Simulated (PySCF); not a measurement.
A species of formula C3H6N2Si has this rotational fingerprint, computed with CAM-B3LYP/def2-SVPD in PySCF (dipole) on a GFN2-xTB geometry, gas phase:

| Quantity | Value |
| --- | --- |
| Rotational constants | A = 8745, B = 1966, C = 1635 MHz |
| Dipole components | \|μa\| = 3.14 D, \|μb\| = 2.67 D, \|μc\| = 0.00 D |
| Inertial defect | -5.78 u·Å² |
| κ | -0.91 |

Question: Which structure is it? (One computed conformer of each.)
A. `[N:1]#[C:2][CH2:3]/[CH:4]=[N:5]/[SiH3:6]` with C2–C3–C4–N5 -123°
B. `[CH2:1]=[C:2]([C:3]#[N:4])[SiH2:5][NH2:6]` with C1–C2–Si5–N6 -147°, C2–Si5–N6–H -36° and -179°
C. `[CH2:1]=[N:2][CH2:3][SiH2:4][C:5]#[N:6]` with C1–N2–C3–Si4 112°, N2–C3–Si4–C5 177°
D. `[CH3:1]/[CH:2]=[N:3]\[SiH2:4][C:5]#[N:6]` with C2–N3–Si4–C5 -117°
E. `[nH]1cnc([SiH3])c1`

Answer: E. It is [SiH3]c1c[nH]cn1, a near-prolate asymmetric top, point group Cs. The candidates at the same level (rigid rotor, commonest isotopes):

```csv
SMILES,A (MHz),B (MHz),C (MHz),μa (D),μb (D),μc (D),Δ (u·Å²),point group,rotor
C=NC[SiH2]C#N,10421,1227,1163,3.67,0.58,1.00,-25.82,C1,near-prolate asymmetric top
C/C=N\[SiH2]C#N,6484,1436,1341,5.15,1.63,1.03,-53.01,C1,near-prolate asymmetric top
N#CC/C=N/[SiH3],11830,1060,1011,2.43,2.24,1.11,-19.94,C1,near-prolate asymmetric top
C=C(C#N)[SiH2]N,3837,2470,1587,2.31,2.51,0.06,-17.83,C1,asymmetric top
[SiH3]c1c[nH]cn1,8745,1966,1635,3.14,2.67,0.00,-5.78,Cs,near-prolate asymmetric top
```

`C=NC[SiH2]C#N` has B 38 % too low; `C/C=N\[SiH2]C#N` has B 27 % too low; `C=C(C#N)[SiH2]N` has A 56 % too low; `N#CC/C=N/[SiH3]` has B 46 % too low. In the right answer the mirror of this Cs structure is the ab plane, so μc vanishes by symmetry. No structure here is proved a minimum.

Run times: 5 timed runs behind this (TDDFT CAM-B3LYP/def2-SVPD; inputs of 12 atoms) needed 39 to 50 s of wall time each (median 42 s), on one thread of Arm Neoverse N1 or Intel Xeon at 2.7 GHz. The hosts were shared with other jobs, which can slow a run.
